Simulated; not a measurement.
Reactions of C2H7Ga, SMILES `[CH3][GaH][CH3]`.

Computed with an electronic-structure code on PBE0-D4/def2-TZVP structures; ΔE is electronic, products minus reactants. CCSD(T)/CBS adds triple-zeta CCSD(T) − MP2 to the extrapolated MP2 energy (def2 sets, frozen cores). This one scheme is used for every species. Functionals use def2-TZVPP. def2 core potentials past Kr. For Ga, Sn outer-core shells are correlated without core-valence functions, which leaves a few kJ/mol of doubt a bond. Scalar relativity is left out up to krypton. One conformer a species, not always the lowest.

```
                                                                reaction  PBE0-D4 (eV)  r2SCAN-D4 (eV)  CCSD(T)/CBS(def2) (eV)
                    `[CH3][GaH][CH3]` + CH₃NH₂ → `C[NH][GaH][CH3]` + CH₄         -0.72           -0.78                   -0.77
`[CH3][GaH][CH3]` + `O=[CH][SnH3]` → `[CH3][Ga]([CH3])[CH]=O` + `[SnH4]`         -0.11           -0.10                   -0.10
                       `[CH3][GaH][CH3]` + NH₃ → `[CH3][GaH][NH2]` + CH₄         -0.69           -0.76                   -0.74
    `[CH3][GaH][CH3]` + `OB(F)O[SiH3]` → `COB(F)O[SiH3]` + `[CH3][GaH2]`          0.89            0.89                    0.95
```

Largest T1 diagnostic: 0.016, for `O=[CH][SnH3]`.

Wall times of runs on species here (4 to 12 atoms): PBE0-D4/def2-TZVPP single point (12 runs), 0.25 to 6 s each; PBE0-D4/def2-TZVP vibrational analysis (11 runs), 1.7 s to 4.2 min each. They ran on 2 to 4 threads of various AMD EPYC and Arm Neoverse processors (where recorded). Some hosts were shared with other jobs. The program was a development build.
